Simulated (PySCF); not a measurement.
Isomers of C2H10N2Si, one conformer each. Level of theory: core-valence-separated Tamm–Dancoff BHandHLYP/aug-pcX-1 (pcseg-1 on H, def2-SVPD on Si) in PySCF, non-relativistic, gas phase, PBE0-D3(BJ)/def2-SVP geometry. Absolute energies from this functional tend to lie a few eV below measured edges; no shift was applied.

P. `CCN[SiH2]N`
Q. `CN[SiH2]NC`

Main lines, eV (oscillator strength):
1. C K: 285.2 (0.010), 285.9 (0.026), 286.0 (0.026), 286.3 (0.018), 286.5 (0.003); N K: 398.9 (0.008), 399.3 (0.016), 399.9 (0.031), 400.1 (0.014), 400.3 (0.023)
2. C K: 286.1 (0.021), 286.8 (0.035), 286.9 (0.051), 287.1 (0.053), 287.9 (0.010); N K: 399.2 (0.028), 400.2 (0.030), 400.6 (0.009), 400.8 (0.029), 401.3 (0.003)
Listed: the first five lines at most of each edge with a tenth or more of its strongest line's intensity; roots within 0.03 eV on the same or equivalent atoms are summed. Only the lowest roots were sought, and the top ones are left out.

**Question.** Which spectrum belongs to which isomer?

**Answer.** 1 = P, 2 = Q.
- P: first C line listed at 285.2 eV, hole on the methyl carbon; first N line listed at 398.9 eV, hole on the silicon-bound nitrogen.
- Q: first C line listed at 286.1 eV, hole on the N-methyl carbon; first N line listed at 399.2 eV, hole on the silicon-bound nitrogen.

**Question.** What are the ground-state energies of the isomers at BHandHLYP/aug-pcX-1 (pcseg-1 on H, def2-SVPD on Si), relative to the lowest?

**Answer.** P 0.0, Q 45.0 kJ/mol (electronic energies on these geometries, no dispersion or zero-point terms).

Of two timed runs behind this (inputs of 15 atoms), the shorter needed 17 s of wall time and the longer 22 s, on one thread of Arm Neoverse N1 or Intel Xeon Platinum 8488C. The hosts were shared with other jobs.
